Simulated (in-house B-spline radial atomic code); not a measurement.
**Response and correlation of Bk XXXIV (Bk33+)**

Closed shell [Kr] 4d10 4f14 5s2 (5p1/2)2. Computed with a B-spline radial code for spherical atoms: Dirac-Hartree-Fock, relativistic RPA (time-dependent Dirac-Hartree-Fock) for the response and second-order many-body perturbation theory for correlation, no-pair Dirac-Coulomb Hamiltonian, finite nucleus.

The shells are closed in jj coupling only; the real ground state mixes other jj configurations.

Command:
```bash
python run_mb.py task.json out
```
Settings (nuclear radius in fm, box in bohr, cutoff in hartree; a minus after a letter marks j = l - 1/2):
```
basis_form          2
Z                   97
core_configuration  [Kr] 4d10 4f14 5s2 5p-2
rms_radius          5.81532
mass_number         247
speed_of_light      137.036
box_radius          2.679
lmax                7
intervals           56
virtual_cutoff      235225.0
```

Time taken, with all properties: 49 s on 1 thread of AMD EPYC 7571 (shared host).

```
multipole (bohr³, bohr⁵, bohr⁷)  uncoupled  coupled RPA
                         dipole   0.090637            ?
                     quadrupole    0.02744     0.030647
                       octupole  0.0073627    0.0079175
```

Q: What is the coupled dipole polarisability?

A: 0.083231 atomic units, -8 % against the uncoupled value.

Q: Which subshells carry the dipole polarisability?

A: 5s1/2 43.4 %, 5p1/2 37.6 %, 4f7/2 8.9 %.

Q: What does the dipole shielding factor come to?

A: The dipole shielding factor is 0.659, against the exact N/Z = 64/97 = 0.660 of the non-relativistic theorem.

Dipole polarisability at imaginary frequency:

```tsv
u (Eh)	α(iu) (bohr³)
0	0.08323
9.91	0.04353
29.7	0.01654
59.5	0.007229
99.1	0.003429
198	0.001097
397	0.0003171
991	5.588e-05
```

Q: What dispersion coefficients follow for two such ions (the dispersion part alone)?

A: C6 = (3/π)∫α(iu)²du = 0.06039 hartree·bohr⁶ and C8 = 0.09848 hartree·bohr⁸.

Lowest J = 1 odd-parity excitations:

```
energy (eV)  oscillator strength  leading channel  weight
     185.06                 1.07     5s1/2 → p3/2   0.969
     229.79                 2.68     5p1/2 → d3/2   0.977
     438.86                0.219     5p1/2 → s1/2   0.999
     501.66                0.122     4f5/2 → d3/2   0.897
     511.46                0.682     4f7/2 → d5/2   0.881
     525.04               0.0537     4f5/2 → d5/2   0.975
     555.33                0.178     5s1/2 → p1/2   0.983
     586.74              0.00703     5p1/2 → d3/2   0.983
```

Second-order correlation energy by the highest angular momentum of the excited pair (hartree): s -0.04056, p -0.3138, d -0.7632, f -1.274, g -1.31, h -0.4651, i -0.2143, k -0.1074.

Q: What is the second-order correlation energy at the partial-wave limit?

A: The listed waves sum to -4.4887 hartree; extrapolating the increments as (l + 1/2)⁻⁴ gives -4.7082 hartree, -2 eV per electron.
